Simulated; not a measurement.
A set of 12 reactions (isomerisation), with CCSD(T)/CBS values in kJ/mol:

```csv
reaction,ΔE
`C#[C][Al]([NH2])[F]` → `[CH3][Al]([F])[C]#N`,-34.3
`B/C=C(\F)[SiH3]` → `FB1CC1[SiH3]`,-163.8
`O[SiH2][CH2][GaH2]` → `C[SiH](O)[GaH2]`,29.8
`FC1=CS[SiH2]1` → `F[SiH]1CC1=S`,-41.1
`CO[SiH2][SnH3]` → `O[SiH2][CH2][SnH3]`,-76.8
`CC(C)[O][AlH2]` → `CO[CH2][AlH][CH3]`,185.7
`C[CH]([SiH3])[GeH3]` → `[SiH3]C[CH2][GeH3]`,7.7
`CC1=N[SiH2]1` → `N=C=C[SiH3]`,-2.4
`CN(C=N)C=O` → `COCN=C=N`,113.1
`BC(F)OC=O` → `CC(=O)OBF`,-414.6
`CC#CC` → `CC1=CC1`,93.5
`CCCCN` → `CC(C)(C)N`,-27.4
```

Gas-phase electronic energies from the program, PBE0-D4/def2-TZVP geometries. CCSD(T)/CBS adds triple-zeta CCSD(T) − MP2 to the extrapolated MP2 energy (def2 sets, frozen cores). DFT in def2-TZVPP. B3LYP here is the variant with VWN-RPA as its local correlation; programs differ in this. def2 core potentials past Kr. For Ga, Ge, Sn outer-core shells are correlated without core-valence functions, which leaves a few kJ/mol of doubt a bond. Scalar relativity is left out up to krypton. Each species was taken in one conformer, which may not be the lowest. Close contacts that the SMILES don't draw, and that count in the energies: Ga···O 2.24 Å in `O[SiH2][CH2][GaH2]`.

(1) Give the mean, mean absolute and largest difference (level minus CCSD(T)/CBS, kJ/mol) for: PBE-D4, r2SCAN-D4, ωB97X-V, ωB97M-V, PBE, r2SCAN, PBE0, B3LYP, HF/def2-TZVPP, SCS-MP2/def2-TZVPP, CCSD/def2-TZVPP, HF/def2-QZVPP, SCS-MP2/def2-QZVPP, MP2/CBS(def2). (Best estimate.)

The largest T1 diagnostic in the set is 0.016, for `F[SiH]1CC1=S` (customary mark 0.02).

CCSD(T)/CBS is a level of theory with its own doubt, and the functionals carry their triple-zeta basis error, so these figures describe this set and don't rank the functionals.

## Answers

(1) Computed: 
```
             level  mean  mean absolute  largest
            PBE-D4  -2.3           10.8    -20.7
         r2SCAN-D4  -2.9            5.4    -12.1
           ωB97X-V  -0.3            7.4     13.9
           ωB97M-V  -1.4            4.6     -8.3
               PBE  -2.8           11.7    -22.5
            r2SCAN  -3.0            5.6    -12.1
              PBE0  -2.6            9.7     15.8
             B3LYP  -1.4           10.8    -21.0
     HF/def2-TZVPP   2.6           13.0    -26.2
SCS-MP2/def2-TZVPP  -0.6            3.5    -11.2
   CCSD/def2-TZVPP  -0.4            2.4     -9.1
     HF/def2-QZVPP   2.5           12.7    -24.7
SCS-MP2/def2-QZVPP  -0.5            2.9      6.4
     MP2/CBS(def2)  -2.3            6.0    -16.0
```

Wall times of runs on species here (8 to 16 atoms): PBE-D4/def2-TZVPP single point (24 runs), 1.2 to 6.5 s each on 2 to 4 threads, plus one NVIDIA H100 GPU for 2 of the runs; wB97X-V/def2-TZVPP single point (24 runs), 3 to 20 s each on 2 to 4 threads, plus one NVIDIA H100 GPU for 2 of the runs; MP2/def2-QZVPP single point (24 runs), 4.2 to 50 s each on 2 to 4 threads, plus one NVIDIA H100 GPU for 3 of the runs; PBE0-D4/def2-TZVP vibrational analysis (14 runs), 58 s to 5.1 min each on 2 to 4 threads, plus one NVIDIA H100 GPU for one of the runs. They ran on various AMD EPYC, Arm Neoverse and Intel Xeon processors (where recorded). Some hosts and some GPUs were shared, so the times are rough. The program was a development build.
